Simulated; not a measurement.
Isolated molecules relaxed with PBE0-D4/def2-TZVP; ΔE leaves out vibrations. CCSD(T)/CBS adds triple-zeta CCSD(T) − MP2 to the extrapolated MP2 energy (def2 sets, frozen cores). This one scheme is used for every species. For Br outer-core shells are correlated without core-valence functions, which leaves a few kJ/mol of doubt a bond. Scalar relativity is left out up to krypton.

Reaction (ligand exchange at the Al–Cl bond): `[CH3][Al]([SiH3])[Cl]` + HBr → `[CH3][Al]([SiH3])[Br]` + HCl

```
                species  CCSD(T)/CBS(def2) energy (Eh)
`[CH3][Al]([SiH3])[Cl]`                    -1032.60718
                    HBr                    -2573.91920
`[CH3][Al]([SiH3])[Br]`                    -3146.14605
                    HCl                     -460.38127
```

**Question.** Work out ΔE.

**Answer.** ΔE = (-3146.14605) + (-460.38127) − (-1032.60718) − (-2573.91920) = -0.00094 Eh = -2.5 kJ/mol.

Largest T1 diagnostic among the species: 0.011.

Wall-clock times of runs on species here: PBE0-D4/def2-TZVP relaxation (4 runs), 0.65 to 28 s each. They ran on 2 to 4 threads of AMD EPYC 7R13 or Arm Neoverse V1 (where recorded). Some shared hosts; development build.
